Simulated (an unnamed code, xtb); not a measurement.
**Relative energy of two structures of GaGeH4Si**

We compare X, a doublet given by its coordinates, with Y, a doublet given by its coordinates. Both are isolated molecules in the gas phase, relaxed with PBE0-D3(BJ)/def2-SVP.

X (Å):

```tsv
atom	x (Å)	y (Å)	z (Å)
Ga	-0.0817	-1.6525	0.1945
Ge	1.1066	0.8995	-0.1175
Si	2.2661	-0.9191	1.0754
H	3.4634	-1.5720	0.4616
H	2.4493	-0.8435	2.5578
H	0.6740	-0.3018	-1.1776
H	-0.2317	0.3489	0.6948
```

Close contacts (Å): Ga1–Ge2 2.83, Ga1–Si3 2.61, Ge2–Si3 2.46, Ga1–H6 2.07, Ga1–H7 2.07, Ge2–H6 1.66, Ge2–H7 1.66, Si3–H4 1.50, Si3–H5 1.50.

Y (Å):

| atom | x (Å) | y (Å) | z (Å) |
| --- | --- | --- | --- |
| Ga | -0.1993 | 0.2963 | 0.0099 |
| Ge | 1.7132 | 0.3795 | -1.3617 |
| Si | 2.2677 | -1.0161 | 0.6367 |
| H | 2.6501 | -2.3973 | 0.2010 |
| H | 1.2001 | -1.2355 | 1.6953 |
| H | 3.4122 | -0.4022 | 1.3830 |
| H | -1.3940 | 0.1466 | 1.0317 |

Close contacts (Å): Ga1–Ge2 2.36, Ga1–Si3 2.86, Ge2–Si3 2.50, Ga1–H7 1.58, Si3–H4 1.50, Si3–H5 1.52, Si3–H6 1.50.

Task: Estimate which is lower in electronic energy at CCSD(T)/def2-SVP + ΔMP2/def2-TZVPP, and by roughly how much.

Result: The CCSD(T)/def2-SVP + ΔMP2/def2-TZVPP calculation puts structure Y lower, by 6.2 kcal/mol.

Level by level:

```tsv
level	geometry	E(Y) − E(X) (kcal/mol)	departure from the last row (kcal/mol)	job, with rough time for the two
PBE0-D3(BJ)/def2-SVP	PBE0-D3(BJ)/def2-SVP	−4.5	+1.7	optimisation, 2.2 min
HF/def2-SVP	PBE0-D3(BJ)/def2-SVP	−10.8	−4.7	part of the CCSD(T) run
MP2/def2-SVP	PBE0-D3(BJ)/def2-SVP	−11.0	−4.8	part of the CCSD(T) run
CCSD(T)/def2-SVP	PBE0-D3(BJ)/def2-SVP	−7.3	−1.1	single point
CCSD(T)/def2-SVP + ΔMP2/def2-TZVPP	PBE0-D3(BJ)/def2-SVP	−6.2		single point, 60 s
```

The levels shown agree on the order. The largest departure from CCSD(T)/def2-SVP + ΔMP2/def2-TZVPP is that of MP2/def2-SVP, 4.8 kcal/mol. Levels run at GFN2-xTB geometries aren't shown. The last row adds to CCSD(T) the change of the MP2 difference between the two basis sets, here +1.1 kcal/mol.

With harmonic frequencies from PBE0-D3(BJ)/def2-SVP (ideal gas, rigid rotor, one conformer each, 298.15 K, 1 atm): the zero-point term adds +0.6 kcal/mol; ΔH is −5.4 and ΔG −5.9 kcal/mol.

Open shells are spin-unrestricted. The correlated steps freeze 23 core orbitals; the filled d shell of Ga and Ge is correlated, in a basis made for valence electrons. Programs: unnamed code; the last row on 2 threads of Arm Neoverse V2 on a shared host.

Hardware: 14 timed runs behind this (inputs of 7 atoms), on 2 threads of Arm Neoverse V2. The machines were shared with other jobs. The unnamed code was a development build.
